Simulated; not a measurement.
Reactions of C₂H₇SSb (`[CH3][Sb]([CH3])[SH]`).

Program: an electronic-structure code. Geometries: PBE0-D4/def2-TZVP. ΔE: electronic, gas phase. CCSD(T)/CBS is the MP2 limit (def2-TZVPP, def2-QZVPP) plus CCSD(T) − MP2 in def2-TZVPP, frozen cores. This one scheme is used for every species. No spin–orbit coupling; open shells (•) take unrestricted orbitals. Elements past krypton have def2 core potentials. For Sb outer-core shells are correlated without core-valence functions, which leaves a few kJ/mol of doubt a bond. One conformer a species, not always the lowest.

(1) Order these by ΔE at CCSD(T)/CBS, lowest first. (Best estimate.)
A. `[CH3][Sb]([CH3])[SH]` → `[CH2]` (triplet) + `[CH3][SbH][SH]`
B. `[CH3][Sb]([CH3])[SH]` → `[CH3][SbH][CH2]S`
C. `[CH3][Sb]([CH3])[SH]` → `[SH]`• + `[CH3][Sb][CH3]`•
D. `[CH3][Sb]([CH3])[SH]` + `CB(O)S` → `CSB(C)O` + `[CH3][SbH][SH]`
E. `[CH3][Sb]([CH3])[SH]` + `C=[C](O)[AlH2]` → `[CH3][Sb]([CH3])[OH]` + `C=[C]([AlH2])S`
F. `[CH3][Sb]([CH3])[SH]` + `CSC(F)[SiH3]` → `[CH3][Sb]([SiH3])[SH]` + `CSC(C)F`
G. `[CH3][Sb]([CH3])[SH]` + `NC=C=S` → `[CH3][Sb]([NH2])[SH]` + `CC=C=S`

Largest T1 diagnostic: 0.016, for `NC=C=S`.

## Answers

(1) G (-0.54 eV), F (-0.35 eV), E (+0.05 eV), D (+0.49 eV), B (+1.22 eV), C (+3.02 eV), A (+4.90 eV).

Wall-clock times of runs on species here (2 to 12 atoms): PBE0-D4/def2-TZVPP single point (17 runs), 0.5 to 3.8 s each; CCSD(T)/def2-TZVPP single point (17 runs), 1 s to 4 min each. They ran on 2 to 4 threads of various AMD EPYC, Arm Neoverse and Intel Xeon processors (where recorded). Some hosts were shared, so the times are rough. The program was a development build.
